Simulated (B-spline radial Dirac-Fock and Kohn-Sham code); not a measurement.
The computed values come from an atomic code on a B-spline grid: Dirac-Fock ΔSCF + Breit + QED. Correlation and solid-state effects are left out.

Q: Identify the element and charge state from the binding energies below (tabulated ground configuration; the least bound level is included).

```
level  binding energy (eV)
    K             178619.2
   M3               8162.0
   N2               3739.6
   N3               3096.6
   N5               2621.1
   N7               2112.3
 O4,5               1332.5
```

A: Mt³⁸⁺: Z = 109 with 71 electrons, [Xe] 4f14 5d3. The hydrogen-like estimate √(E/Ry) = 114.6 for the K level lies 5.6 above Z (screening lowers it, relativity raises it); the outermost level, at 1332.5 eV, fixes the charge.

Q: Identify the element and charge state from the binding energies below (tabulated ground configuration; the least bound level is included).

```
level  binding energy (eV)
   1s              78806.6
   2s              16056.0
2p3/2              13850.5
   3s               5657.7
3p3/2               5026.7
3d3/2               4620.7
3d5/2               4539.8
```

A: Ir⁴⁹⁺: Z = 77 with 28 electrons, [Ar] 3d10. The hydrogen-like estimate √(E/Ry) = 76.1 for the K level lies 0.9 below Z (screening lowers it, relativity raises it); the outermost level, at 4539.8 eV, fixes the charge.

Q: Identify the element and charge state from the binding energies below (tabulated ground configuration; the least bound level is included).

```
level  binding energy (eV)
2p3/2              13914.0
   3s               4264.7
3p3/2               3402.0
4p3/2                823.6
   5s                282.9
5p1/2                232.6
   5d                128.2
```

A: Po⁷⁺: Z = 84 with 77 electrons, [Xe] 4f14 5d9.
